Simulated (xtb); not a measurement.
C₄H₁₀N, charge -1, singlet, from a rough starting geometry (a state made from the parent by changing its charge); GFN2-xTB in xtb.

Here is a job for xtb.
```
$ xtb mol.xyz --gfn 2 --chrg -1 --opt vtight --json

# file mol.xyz
15

C      2.41109007    -0.26026418     0.06841910
C      0.96430745     0.26317777    -0.11458516
N      0.07424673    -0.56092207     0.66319351
C     -1.22448217     0.01241428     0.73994424
C     -2.15839103    -0.12282178    -0.56539482
H      2.63403873    -0.21514195     1.15913865
H      2.53768385    -1.26609617    -0.18817649
H      3.10564591     0.42329289    -0.40575637
H      0.95622262     1.38128842     0.15119662
H      0.73369218     0.18245540    -1.21894678
H     -1.16733191     1.18902817     0.92757951
H     -1.78533138    -0.40902674     1.56779174
H     -2.26411816    -1.18144607    -0.84853134
H     -1.69735776     0.35163362    -1.44473280
H     -3.13413085     0.29762313    -0.38995874
```

The log (banner, timings and long lists left out):

```
   ID    Z sym.   atoms
    1    6 C      1, 2, 4, 5
    2    7 N      3
    3    1 H      6-15

           -------------------------------------------------
          |                Calculation Setup                |
           -------------------------------------------------

           -------------------------------------------------
          |                 G F N 2 - x T B                 |
           -------------------------------------------------

          ...................................................
          :                      SETUP                      :
          :.................................................:
          :  # basis functions                  30          :
          :  # atomic orbitals                  30          :
          :  # shells                           20          :
          :  # electrons                        32          :
          :  max. iterations                   250          :
          :  Hamiltonian                  GFN2-xTB          :
          :  restarted?                      false          :
          :  GBSA solvation                  false          :
          :  PC potential                    false          :
          :  electronic temp.          300.0000000     K    :
          :  accuracy                    1.0000000          :
          :  -> integral cutoff          0.2500000E+02      :
          :  -> integral neglect         0.1000000E-07      :
          :  -> SCF convergence          0.1000000E-05 Eh   :
          :  -> wf. convergence          0.1000000E-03 e    :
          :  Broyden damping             0.4000000          :
          :  net charge                         -1          :
          :  unpaired electrons                  0          :
          ...................................................

 iter      E             dE          RMSdq      gap      omega  full diag
   1    -16.8001568 -0.168002E+02  0.346E+00    9.65       0.0  T
   2    -16.8906825 -0.905257E-01  0.150E+00    7.82       1.0  T
   3    -16.8912129 -0.530426E-03  0.851E-01    7.89       1.0  T
   4    -16.8913405 -0.127658E-03  0.918E-02    7.81       1.0  T
   5    -16.8913656 -0.250395E-04  0.510E-02    7.82       1.0  T
   6    -16.8913667 -0.115656E-05  0.113E-02    7.83       2.3  T
   7    -16.8913670 -0.236095E-06  0.178E-03    7.83      14.5  T
   8    -16.8913670 -0.497559E-08  0.779E-04    7.83      33.1  T
   9    -16.8913670 -0.260297E-09  0.192E-04    7.83     134.4  T

   *** convergence criteria satisfied after 9 iterations ***

         :::::::::::::::::::::::::::::::::::::::::::::::::::::
         ::                     SUMMARY                     ::
         :::::::::::::::::::::::::::::::::::::::::::::::::::::
         :: total energy             -16.692310936330 Eh    ::
         :: gradient norm              0.084814332083 Eh/a0 ::
         :: HOMO-LUMO gap              7.825822593902 eV    ::
         ::.................................................::
         :: SCC energy               -16.891360642455 Eh    ::
         :: -> isotropic ES            0.151154196639 Eh    ::
         :: -> anisotropic ES          0.018177525548 Eh    ::
         :: -> anisotropic XC          0.014714434688 Eh    ::
         :: -> dispersion             -0.009174335134 Eh    ::
         :: repulsion energy           0.199049706125 Eh    ::
         :: add. restraining           0.000000000000 Eh    ::
         :: total charge              -1.000000000000 e     ::
         :::::::::::::::::::::::::::::::::::::::::::::::::::::

      -----------------------------------------------------------
     |                   =====================                   |
     |                        A N C O P T                        |
     |                   =====================                   |
     |               Approximate Normal Coordinate               |
     |                Rational Function Optimizer                |
      -----------------------------------------------------------
      -----------------------------------------------------------
     |                   =====================                   |
     |                        A N C O P T                        |
     |                   =====================                   |
     |               Approximate Normal Coordinate               |
     |                Rational Function Optimizer                |
      -----------------------------------------------------------

          ...................................................
          :                      SETUP                      :
          :.................................................:
          :   optimization level         verytight          :
          :   max. optcycles                   300          :
          :   ANC micro-cycles                  20          :
          :   degrees of freedom                39          :
          :.................................................:
          :   RF solver                   davidson          :
          :   write xtbopt.log                true          :
          :   linear?                        false          :
          :   energy convergence         0.1000000E-06 Eh   :
          :   grad. convergence          0.2000000E-03 Eh/α :
          :   maxmium RF displ.          1.0000000          :
          :   Hlow (freq-cutoff)         0.1000000E-01      :
          :   Hmax (freq-cutoff)         5.0000000          :
          :   S6 in model hess.         20.0000000          :
          ...................................................

generating ANC from exact Hessian ...
Using Lindh-Hessian (1995)
 Shifting diagonal of input Hessian by    8.2253241946010948E-003
 Lowest  eigenvalues of input Hessian
    0.000000    0.000000    0.000000    0.000000    0.000000    0.000000
    0.010000    0.011407    0.014229    0.018127    0.020648    0.026152
[...]
 * total energy  :   -16.7006158 Eh     change       -0.1047775E-04 Eh
 * total energy  :   -16.7006231 Eh     change       -0.7280718E-05 Eh
 * total energy  :   -16.7006338 Eh     change       -0.1076437E-04 Eh
 * total energy  :   -16.7006379 Eh     change       -0.4045582E-05 Eh
 * total energy  :   -16.7006393 Eh     change       -0.1464006E-05 Eh
 * total energy  :   -16.7006400 Eh     change       -0.7187121E-06 Eh
 * total energy  :   -16.7006406 Eh     change       -0.5363146E-06 Eh
 * total energy  :   -16.7006411 Eh     change       -0.5417591E-06 Eh
 * total energy  :   -16.7006414 Eh     change       -0.2994302E-06 Eh
 * total energy  :   -16.7006416 Eh     change       -0.1330602E-06 Eh
 * total energy  :   -16.7006417 Eh     change       -0.1030807E-06 Eh
 * total energy  :   -16.7006417 Eh     change       -0.8064752E-07 Eh
   *** GEOMETRY OPTIMIZATION CONVERGED AFTER 18 ITERATIONS ***
         :: total energy             -16.700641737697 Eh    ::
[...]
         :: total charge              -1.000000000000 e     ::
         :::::::::::::::::::::::::::::::::::::::::::::::::::::

           -------------------------------------------------
          |                Property Printout                |
           -------------------------------------------------

    * Orbital Energies and Occupations

         #    Occupation            Energy/Eh            Energy/eV
      -------------------------------------------------------------
         1        2.0000           -0.4196857             -11.4202
       ...           ...                  ...                  ...
         4        2.0000           -0.3660593              -9.9610
         5        2.0000           -0.3270777              -8.9002
         6        2.0000           -0.3148089              -8.5664
         7        2.0000           -0.3123301              -8.4989
         8        2.0000           -0.3089034              -8.4057
         9        2.0000           -0.2911680              -7.9231
        10        2.0000           -0.2663816              -7.2486
        11        2.0000           -0.2635304              -7.1710
        12        2.0000           -0.2576214              -7.0102
        13        2.0000           -0.2386481              -6.4939
        14        2.0000           -0.2130939              -5.7986
        15        2.0000           -0.0973173              -2.6481
        16        2.0000           -0.0462965              -1.2598 (HOMO)
        17                          0.2686886               7.3114 (LUMO)
        18                          0.2947927               8.0217
        19                          0.2987496               8.1294
        20                          0.3168984               8.6232
        21                          0.3205073               8.7214
        22                          0.3361056               9.1459
        23                          0.3461298               9.4187
        24                          0.3549215               9.6579
        25                          0.3721997              10.1281
        26                          0.3914882              10.6529
        27                          0.4203599              11.4386
       ...                                ...                  ...
        30                          0.5736668              15.6103
      -------------------------------------------------------------
                  HL-Gap            0.3149852 Eh            8.5712 eV
             Fermi-level            0.1111960 Eh            3.0258 eV

     #   Z          covCN         q      C6AA      α(0)
     1   6 C        3.753    -0.081    22.100     6.704
     2   6 C        3.750     0.107    18.881     6.197
     3   7 N        1.824    -0.594    37.547     9.080
     4   6 C        3.753     0.092    19.117     6.235
     5   6 C        3.742    -0.092    22.333     6.742
     6   1 H        0.925     0.007     2.944     2.683
     7   1 H        0.925     0.008     2.915     2.670
     8   1 H        0.924    -0.024     3.520     2.934
     9   1 H        0.913    -0.103     5.676     3.726
    10   1 H        0.912    -0.109     5.899     3.799
    11   1 H        0.912    -0.107     5.812     3.771
    12   1 H        0.922    -0.054     4.190     3.201
    13   1 H        0.925    -0.007     3.179     2.788
    14   1 H        0.925    -0.009     3.211     2.802
    15   1 H        0.924    -0.034     3.725     3.018

 Mol. C6AA /au·bohr⁶  :       1960.379838
 Mol. C8AA /au·bohr⁸  :      38363.462527
 Mol. α(0) /au        :         66.351012

Wiberg/Mayer (AO) data.
largest (>0.10) Wiberg bond orders for each atom

 ---------------------------------------------------------------------------
     #   Z sym  total        # sym  WBO       # sym  WBO       # sym  WBO
 ---------------------------------------------------------------------------
     1   6 C    3.992 --     2 C    0.996     6 H    0.990     7 H    0.990
                             8 H    0.989
     2   6 C    3.977 --     3 N    1.107     1 C    0.996     9 H    0.926
                            10 H    0.923
     3   7 N    2.475 --     4 C    1.134     2 C    1.107
     4   6 C    3.980 --     3 N    1.134    12 H    0.968     5 C    0.932
                            11 H    0.922
     5   6 C    3.979 --    13 H    0.992    14 H    0.991    15 H    0.989
                             4 C    0.932
     6   1 H    1.000 --     1 C    0.990
     7   1 H    1.000 --     1 C    0.990
     8   1 H    0.999 --     1 C    0.989
     9   1 H    0.989 --     2 C    0.926
    10   1 H    0.988 --     2 C    0.923
    11   1 H    0.989 --     4 C    0.922
    12   1 H    0.997 --     4 C    0.968
    13   1 H    1.000 --     5 C    0.992
    14   1 H    1.000 --     5 C    0.991
    15   1 H    0.999 --     5 C    0.989
 ---------------------------------------------------------------------------

Topologies differ in total number of bonds
Writing topology from bond orders to xtbtopo.mol

molecular dipole:
                 x           y           z       tot (Debye)
 q only:        0.195       0.178      -0.577
   full:        0.059       0.639      -0.923       2.857
molecular quadrupole (traceless):
                xx          xy          yy          xz          yz          zz
 q only:       -3.800      -0.028       2.295       0.551       0.783       1.505
  q+dip:       -2.665       0.350       1.818       0.007       1.776       0.847
   full:       -2.125       0.286       1.457       0.003       1.696       0.669

optimized geometry written to: xtbopt.xyz

           -------------------------------------------------
          | TOTAL ENERGY              -16.700641737697 Eh   |
          | GRADIENT NORM               0.000065073874 Eh/α |
          | HOMO-LUMO GAP               8.571182496511 eV   |
           -------------------------------------------------

normal termination of xtb
```
